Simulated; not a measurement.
One geometry of trans-Mn(NH3)2(malonaldehydate)2 (C6H12MnN2O4), several levels of theory.

```yaml
crystal:
  periodic: [false, false, false]
  atoms:
    - {symbol: C, position_ang: [2.820837, 0.995695, -0.077234]}
    - {symbol: C, position_ang: [2.380116, 2.315593, -0.343941]}
    - {symbol: C, position_ang: [1.072472, 2.789763, -0.074467]}
    - {symbol: C, position_ang: [-2.906250, -1.092402, -0.090108]}
    - {symbol: C, position_ang: [-2.499207, -2.445854, -0.144953]}
    - {symbol: C, position_ang: [-1.157021, -2.886654, -0.078367]}
    - {symbol: Mn, position_ang: [-0.040040, -0.047907, 0.199349]}
    - {symbol: N, position_ang: [-0.047794, -0.039302, 2.471250]}
    - {symbol: N, position_ang: [0.184906, 0.194032, -2.061754]}
    - {symbol: O, position_ang: [2.126868, 0.022752, 0.342923]}
    - {symbol: O, position_ang: [0.082579, 2.120119, 0.345545]}
    - {symbol: O, position_ang: [-2.174528, -0.063587, 0.031263]}
    - {symbol: O, position_ang: [-0.110971, -2.179940, 0.043915]}
    - {symbol: H, position_ang: [-0.706736, -0.653189, 2.967203]}
    - {symbol: H, position_ang: [-0.232856, 0.926202, 2.774965]}
    - {symbol: H, position_ang: [0.900614, -0.276905, 2.791747]}
    - {symbol: H, position_ang: [0.913175, 0.887579, -2.287380]}
    - {symbol: H, position_ang: [-0.689832, 0.517595, -2.495094]}
    - {symbol: H, position_ang: [0.446508, -0.686136, -2.524777]}
    - {symbol: H, position_ang: [3.911860, 0.798299, -0.264995]}
    - {symbol: H, position_ang: [3.124648, 3.041649, -0.703511]}
    - {symbol: H, position_ang: [0.903266, 3.885939, -0.259338]}
    - {symbol: H, position_ang: [-4.013314, -0.914318, -0.164374]}
    - {symbol: H, position_ang: [-3.282978, -3.210723, -0.253925]}
    - {symbol: H, position_ang: [-1.006310, -3.998309, -0.143951]}
basis:
  gaussian: {orbitals: def2-TZVP, fitting: {mean_field: def2-universal-jkfit}, initial_orbitals: start.molden}
magnetization: {spin_polarized: true, initial_magnetization: 5}
hamiltonian: {xc: r2scan, dispersion: d4}
scf: {omitted_lower_state_checks: [starts]}
output: {orbitals: {seedname: orbitals}}
```

The file start.molden holds the orbitals of an earlier run on this structure, at another level or in another basis.

```sh
$ dft run in.yaml --threads 2 --pin off --events-out ev --progress --plain --max-ram 32768MiB --backend cuda --devices 0, --max-vram 18GiB
```

Output, abridged:

```
Functional definition: r2SCAN
1392 factors; integrals over basis functions are off by at most 8.7e-1 eV
mean field evaluation 1: about -48907.5830 eV, gradient 5.9e0 eV
mean field evaluation 2: about -48907.7035 eV, gradient 1.9e-1 eV
mean field evaluation 4: about -48907.7207 eV, gradient 4.8e-3 eV
mean field -48907.72074907 eV, -1797.3255866845 hartree, gradient 2.5e-5 eV, S^2 8.755614; 0 other end points of the search recorded, 0 dependent functions left out
reference -48907.72077159 eV, -1797.3255875121 hartree; 62, 57 occupied and 427, 432 virtual orbitals, 1392 factors
Total energy: -48907.94941038 eV, -1797.3339898327 hartree
Checks for a lower state left out: starts
```

Run time 16 s (2 threads of AMD EPYC 7R13 on a shared host and a share (18 GiB) of an NVIDIA H100 80GB HBM3), peak host memory 1.2 GiB.

The first input with `hamiltonian: {xc: {name: wB97X-V}}` (abridged; 11 s):

```
Functional definition: wB97X-V
mean field -48907.70529400 eV, -1797.3250187211 hartree, gradient 1.4e-5 eV, S^2 8.752136
Total energy: -48907.70529084 eV, -1797.3250186049 hartree
Checks for a lower state left out: starts
```

First input, but with `gaussian: {orbitals: def2-TZVP, initial_orbitals: start.molden}`, `correlation: {method: mp2}` and without the key `hamiltonian` (abridged; 12 s):

```
Functional definition: HF
mean field -48784.35172357 eV, -1792.7918586199 hartree, gradient 2.9e-6 eV, S^2 8.752670
17 core orbitals not correlated: weight in the atoms' cores, before any rotation towards them, 1.000 or more for the frozen orbitals, at most 0.000 for the correlated occupied ones
second order -72.92344289 eV of doubles, -0.00000000 eV of singles
Total energy: -48857.27516646 eV, -1795.4717457168 hartree
Checks for a lower state left out: starts
```

Geometry: PBE-D4/def2-SVP.

Correlated methods freeze 17 core orbitals; core or outer-core shells of Mn are correlated, in sets that lack core-valence functions. Single mean-field runs in def2-TZVP are fitted with def2-universal-jkfit.
